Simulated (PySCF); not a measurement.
Match each property card to its molecule.

Structures:
1. `C#Cc1ccc(C)s1`
2. `O=c1occ(C(F)=C(F)F)o1`
3. `CC[n+]1ccoc1`
4. `CC[C@H]1COS(=O)(=O)O1`

Card P (geometry PBE0-D3(BJ)/def2-SVP):
- Rotational constants A, B, C: 2.749, 1.080, 0.964 GHz
- Static isotropic polarisability (B3LYP/def2-SVPD): 78.7 au
- Lowest triplet excitation (Tamm–Dancoff) (TDA B3LYP/def2-SVPD): 6.92 eV
- HOMO energy (B3LYP/def2-SVPD): -8.64 eV
- Strongest line among the 10 lowest singlet transitions (TDDFT B3LYP/def2-SVPD): S6 at 8.32 eV (149 nm, f = 0.024)
- 13C chemical shifts (computed TMS as zero) by class (GIAO PBE0/pcSseg-1): 79.4 (1 C), 69.3 (1 C), 31.6 (1 C), 12.7 (1 C) ppm
- Point group: C1

Card Q (geometry GFN2-xTB):
- Rotational constants A, B, C: 4.972, 1.175, 0.956 GHz
- Static isotropic polarisability (PBE0/def2-SVPD): 103.4 au
- Point group: Cs
- Isotropic shieldings of nuclei other than C and H, by class (GIAO PBE0/pcSseg-1): 233 (1 S) ppm
- Lowest triplet excitation (Tamm–Dancoff) (TDA PBE0/def2-SVPD): 3.00 eV

Card R (geometry GFN2-xTB):
- Rotational constants A, B, C: 2.376, 0.700, 0.541 GHz
- Static isotropic polarisability (PBE0/def2-SVPD): 73.7 au
- Lowest triplet excitation (Tamm–Dancoff) (TDA PBE0/def2-SVPD): 3.00 eV
- Strongest line among the 6 lowest singlet transitions (TDDFT PBE0/def2-SVPD): S1 at 5.37 eV (231 nm, f = 0.490)
- Dipole moment (PBE0/def2-SVPD): 3.22 D

Card S (geometry GFN2-xTB):
- Rotational constants A, B, C: 6.891, 1.964, 1.729 GHz
- Static isotropic polarisability (PBE0/def2-SVPD): 60.5 au
- Lowest singlet excitation (TDDFT PBE0/def2-SVPD): 6.15 eV (202 nm, f = 0.120)
- Point group: C1
- Lowest triplet excitation (Tamm–Dancoff) (TDA PBE0/def2-SVPD): 4.18 eV
- Isotropic shieldings of nuclei other than C and H, by class (GIAO PBE0/pcSseg-1): 28 (1 N), 3 (1 O) ppm
- Strongest line among the 6 lowest singlet transitions (TDDFT PBE0/def2-SVPD): S5 at 8.09 eV (153 nm, f = 0.386)

Species are written as SMILES; each is one conformer at its optimised geometry, gas phase, non-relativistic unless stated; the electronic structure was computed with PySCF and density fitting. NMR classes are plain means over equivalent atoms (diastereotopic ones count apart unless rotation or inversion swaps them), as if these changed places fast.

Q: Which card belongs to which structure?

A: P = 4, Q = 1, R = 2, S = 3. What ties each card to its structure:
- 1 (card Q), C7H6S, monoisotopic mass 122.0 u, 8 heavy atoms: an asymmetric top with C = 0.956 GHz; polarisability 103.4 au for 64 electrons.
- 2 (card R), C5HF3O3, monoisotopic mass 166.0 u, 11 heavy atoms: an asymmetric top with C = 0.541 GHz, the lowest such constant on the cards; polarisability 73.7 au for 82 electrons; dipole 3.22 D.
- 3 (card S), [C5H8NO]+, monoisotopic mass 98.1 u, 7 heavy atoms: an asymmetric top with C = 1.729 GHz, the highest such constant on the cards; polarisability 60.5 au for 52 electrons.
- 4 (card P), C4H8O4S, monoisotopic mass 152.0 u, 9 heavy atoms: 4 C in 4 classes; the least shielded carbon (79.4 ppm) is an sp3 carbon bound to oxygen; an asymmetric top with C = 0.964 GHz; polarisability 78.7 au for 80 electrons.

Wall time of the runs: PBE0/pcSseg-1 NMR shielding (3 runs, 14 to 17 atoms), 19 to 30 s each; TDDFT PBE0/def2-SVPD (3 runs, 12 to 15 atoms), 26 to 52 s each; PBE0-D3(BJ)/def2-SVP geometry optimisation (17 atoms), 3.4 min; TDDFT B3LYP/def2-SVPD (17 atoms), 3.7 min. They ran on one thread of various Arm Neoverse and Intel Xeon processors (where recorded). This isn't a like-for-like benchmark. Some hosts were shared, so the times are rough.
